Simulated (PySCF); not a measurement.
C$_{3}$H$_{7}$BeBr, singlet, geometry from GFN2-xTB (such geometries of metal compounds can be far from the true shape). Base run: PySCF with B3LYP/6-31G, polarisability.

Here is a job for PySCF.
```python
from pyscf import gto, scf, dft
from pyscf.prop import polarizability

mol = gto.M(
    atom='''
Be   -0.249683    0.047930   -0.042665
Br    1.158430    0.807090    1.066001
C    -1.520780   -0.621283   -1.029897
C    -1.856314   -2.088872   -0.695964
C    -1.241479   -0.530822   -2.543740
H    -2.468432   -0.080602   -0.889318
H    -2.680724   -2.437864   -1.319240
H    -1.003754   -2.739627   -0.878188
H    -2.151387   -2.200134    0.345273
H    -1.086039    0.499557   -2.856436
H    -2.085867   -0.930440   -3.106975
H    -0.358667   -1.104917   -2.816879
''',
    basis='6-31g',
    charge=0,
    spin=0,
    verbose=4,
)

mf = dft.RKS(mol)
mf.xc = 'b3lyp'
mf.kernel()
alpha = mf.Polarizability().polarizability()[2, 2]
print('alpha_zz =', alpha)
```

Each row names what was changed in the base input (with any setting that the change needs).

| change | alpha_zz (bohr³) | basis functions | core-seconds (rough) |
|---|---|---|---|
| base | 59.56 | 77 | 30 |
| functional = lda,vwn | 62.45 | 77 | 20 |
| finite field (a.u.) = 2e-4; conv_tol = 1e-6 | 52.45 | 77 | 20 |
| finite field (a.u.) = 0.05; conv_tol = 1e-11 | 61.93 | 77 | 40 |
| basis = 6-31G* | 62.34 | 102 | 50 |
| finite field (a.u.) = 0.001; conv_tol = 1e-11 | 59.56 | 77 | 30 |
| functional = pbe0 | 59.25 | 77 | 30 |
| functional = camb3lyp | 57.74 | 77 | 100 |
| basis = STO-3G | 34.01 | 45 | 20 |
| finite field (a.u.) = 0.02; conv_tol = 1e-11 | 59.90 | 77 | 30 |
| finite field (a.u.) = 0.001; conv_tol = 1e-6 | 59.56 | 77 | 20 |
| basis = cc-pVDZ | 65.56 | 118 | 50 |

Finite-field rows take the second difference of the energy in a field along z; a small field with loose convergence shows SCF noise divided by the square of the field, and a large one adds hyperpolarisability.
